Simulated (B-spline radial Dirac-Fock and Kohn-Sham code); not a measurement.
**Total conversion coefficients of Fl against transition energy**

Model: a Dirac-Hartree-Slater potential of the neutral atom with a Latter tail (no hole, which puts coefficients of high multipoles low close above an edge), finite nucleus with surface currents. Program: an atomic code on a B-spline grid. Subshells within 1 keV of threshold and pair formation are left out.

| energy (keV) | E1 | E2 | E3 | E4 | E5 | M2 |
| --- | --- | --- | --- | --- | --- | --- |
| 20 | 3.43 | 65800 | 1.11e+07 | 2.10e+09 | 2.71e+11 | 354000 |
| 32 | 2.30 | 12600 | 811000 | 4.91e+07 | 3.41e+09 | 62600 |
| 35.2 | 1.78 | 7880 | 453000 | 2.36e+07 | 1.43e+09 | 39400 |
| 50 | 1.20 | 2520 | 85700 | 1.96e+06 | 6.44e+07 | 13900 |
| 55.3 | 0.939 | 1560 | 48600 | 992000 | 2.74e+07 | 8780 |
| 66.4 | 0.602 | 660 | 17600 | 298000 | 6.12e+06 | 3830 |
| 79.8 | 0.386 | 280 | 6390 | 92000 | 1.45e+06 | 1690 |
| 92.7 | 0.268 | 140 | 2830 | 36100 | 471000 | 875 |
| 100 | 0.224 | 99.2 | 1890 | 22600 | 270000 | 631 |
| 117 | 0.154 | 48.8 | 819 | 8730 | 88400 | 323 |
| 149 | 0.0870 | 16.7 | 233 | 2090 | 16900 | 118 |
| 169 | 0.0650 | 9.70 | 123 | 1010 | 7370 | 71.3 |
| 172 | 0.0625 | 8.99 | 112 | 910 | 6570 | 66.4 |
| 200 | 0.0444 | 4.75 | 53.0 | 387 | 2500 | 36.7 |
| 219 | 0.116 | 3.35 | 34.0 | 234 | 1410 | 49.9 |
| 271 | 0.0775 | 1.49 | 12.5 | 73.8 | 384 | 24.7 |
| 300 | 0.0643 | 1.04 | 7.88 | 43.3 | 210 | 17.8 |
| 389 | 0.0406 | 0.442 | 2.61 | 11.8 | 48.1 | 7.84 |
| 500 | 0.0266 | 0.216 | 1.00 | 3.75 | 12.8 | 3.67 |
| 745 | 0.0140 | 0.0826 | 0.278 | 0.770 | 2.01 | 1.17 |
| 1000 | 0.00888 | 0.0447 | 0.126 | 0.292 | 0.634 | 0.522 |
| 1040 | 0.00836 | 0.0414 | 0.115 | 0.260 | 0.552 | 0.470 |
| 1080 | 0.00789 | 0.0384 | 0.104 | 0.232 | 0.484 | 0.425 |
| 1190 | 0.00680 | 0.0318 | 0.0830 | 0.176 | 0.349 | 0.329 |
| 1610 | 0.00427 | 0.0179 | 0.0424 | 0.0804 | 0.140 | 0.151 |
| 1830 | 0.00350 | 0.0140 | 0.0324 | 0.0592 | 0.0990 | 0.109 |
| 2000 | 0.00305 | 0.0119 | 0.0269 | 0.0482 | 0.0787 | 0.0869 |
| 2200 | 0.00263 | 0.00990 | 0.0222 | 0.0389 | 0.0620 | 0.0683 |

**Question.** How fast do they fall between 1830 and 2200 keV?

**Answer.** As powers of the energy: E1 E^-1.56, E2 E^-1.89, E3 E^-2.06, E4 E^-2.28, E5 E^-2.54, M2 E^-2.52. Within one type (E or M) the higher multipoles fall faster.

Values without a named source are computed, but for edge energies of neutral atoms, which are taken from tables.
